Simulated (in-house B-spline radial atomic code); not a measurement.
Inner levels of americium as electrons are removed. A shift is the extra binding of the orbital against the neutral atom ([Rn] 5f5/2(6) 5f7/2(1) 7s2). The density at the nucleus is averaged over the nuclear charge. Computed with an all-electron radial atomic-structure program (B-spline basis): Dirac-Hartree-Fock, jj configuration that fills j = l - 1/2 first, finite nuclei.

A number in brackets counts the electrons of a j subshell.

| ion | configuration | shift of 1s1/2 (eV) | shift of 3s1/2 (eV) | shift of 3p3/2 (eV) | radius of 1s1/2 (bohr) | radius of 3s1/2 (bohr) | radius of 3p3/2 (bohr) | Σ<r²> (bohr²) |
| --- | --- | --- | --- | --- | --- | --- | --- | --- |
| Am64+ | [Ar] 3d10 4s2 4p1/2(1) | 4070.34 | 3781.78 | 3746.58 | 0.013014 | 0.13753 | 0.14638 | 0.65072 |
| Am65+ | [Ar] 3d10 4s2 | ? | ? | ? | ? | ? | ? | ? |
| Am66+ | [Ar] 3d10 4s1 | ? | ? | ? | ? | ? | ? | ? |
| Am67+ | [Ar] 3d10 | 4479.78 | 4097.98 | 4064.89 | 0.013013 | 0.13731 | 0.14577 | 0.39821 |
| Am68+ | [Ar] 3d3/2(4) 3d5/2(5) | 4704.55 | 4265.43 | 4223.93 | 0.013013 | 0.13685 | 0.14515 | 0.375 |
| Am69+ | [Ar] 3d3/2(4) 3d5/2(4) | 4931.7 | 4434.11 | 4384.22 | 0.013013 | 0.13639 | 0.14454 | 0.35232 |
| Am70+ | [Ar] 3d3/2(4) 3d5/2(3) | ? | ? | ? | ? | ? | ? | ? |
| Am71+ | [Ar] 3d3/2(4) 3d5/2(2) | 5393.17 | 4775.17 | 4708.57 | 0.013013 | 0.13548 | 0.14331 | 0.30845 |
| Am72+ | [Ar] 3d3/2(4) 3d5/2(1) | 5627.49 | 4947.53 | 4872.62 | 0.013013 | 0.13502 | 0.14271 | 0.28724 |
| Am73+ | [Ar] 3d3/2(4) | 5864.2 | 5121.13 | 5037.93 | 0.013013 | 0.13457 | 0.1421 | 0.26649 |
| Am74+ | [Ar] 3d3/2(3) | 6115.4 | 5299.04 | 5212.64 | 0.013013 | 0.13409 | 0.14144 | 0.24735 |
| Am75+ | [Ar] 3d3/2(2) | 6369.25 | 5478.22 | 5388.68 | 0.013013 | 0.13361 | 0.14077 | 0.22863 |

Problem. Fill in the row of Am65+.

Solution. shift of 1s1/2 (eV): 4212.33; shift of 3s1/2 (eV): 3890.1; shift of 3p3/2 (eV): 3854; radius of 1s1/2 (bohr): 0.013013; radius of 3s1/2 (bohr): 0.13738; radius of 3p3/2 (bohr): 0.14617; Σ<r²> (bohr²): 0.56724.

Problem. Fill in the row of Am66+.

Solution. shift of 1s1/2 (eV): 4345.52; shift of 3s1/2 (eV): 3993.74; shift of 3p3/2 (eV): 3959.14; radius of 1s1/2 (bohr): 0.013013; radius of 3s1/2 (bohr): 0.1374; radius of 3p3/2 (bohr): 0.14597; Σ<r²> (bohr²): 0.48214.

Problem. Fill in the row of Am70+.

Solution. shift of 1s1/2 (eV): 5161.24; shift of 3s1/2 (eV): 4604.02; shift of 3p3/2 (eV): 4545.77; radius of 1s1/2 (bohr): 0.013013; radius of 3s1/2 (bohr): 0.13593; radius of 3p3/2 (bohr): 0.14392; Σ<r²> (bohr²): 0.33014.

Run times: 13 timed runs behind this needed 0.18 to 1.8 s of wall time each (median 0.37 s), on one thread (processor not recorded).
